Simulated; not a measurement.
V V, configuration [Ar] 4d1 (not the ground configuration).

Method: non-relativistic Kohn-Sham, TPSS, spin-polarised, spherical densities, point nucleus; open shells are filled with parallel spins first; meta-GGA in the generalised Kohn-Sham scheme; computed with a radial shooting solver on a logarithmic mesh with Libxc functionals.

Energy parts (hartree):
| part | energy |
|---|---|
| total | -938.98090 |
| kinetic | 938.27639 |
| electron-nucleus | -2179.34913 |
| Hartree | 345.17736 |
| exchange-correlation | -43.08552 |

Orbitals (lengths in bohr, moments of r in powers of bohr; r(max) is where P^2 peaks; r(90%) holds 90 % of the orbital's charge):
orbital,occ.,eigenvalue (hartree),r(max),r(90%)
1s up,1,-198.7058,0.04410,0.119
1s down,1,-198.7058,0.04410,0.119
2s up,1,-24.58694,0.2577,0.481
2s down,1,-24.58324,0.2577,0.481
2p up,3,-21.09799,0.2090,0.451
2p down,3,-21.09505,0.2090,0.451
3s up,1,-4.92508,0.8071,1.35
3s down,1,-4.92018,0.8073,1.35
3p up,3,-3.94162,0.8186,1.43
3p down,3,-3.93649,0.8189,1.43
3d up,0,-2.40096,0.7836,1.63
3d down,0,-2.39523,0.7843,1.63
4s up,0,-1.58300,2.140,3.28
4s down,0,-1.55257,2.073,3.15
4p up,0,-1.33507,2.366,3.59
4d up,1,-0.97089,2.801,4.27
4f up,0,-0.69645,3.008,4.94

The highest occupied level is 4d up at -26.419 eV. The configuration is held as typed, so some empty levels lie below it. Virial ratio -V/T = 2.00075. The electron density at the nucleus is 8189 e/bohr^3. Summed over all electrons, <r^2> = 18.87 bohr^2, which gives a Langevin (diamagnetic) susceptibility term of -14.9 x 10^-6 cm^3/mol.

Timing: the run behind this took 0.16 s on one thread (processor not recorded).
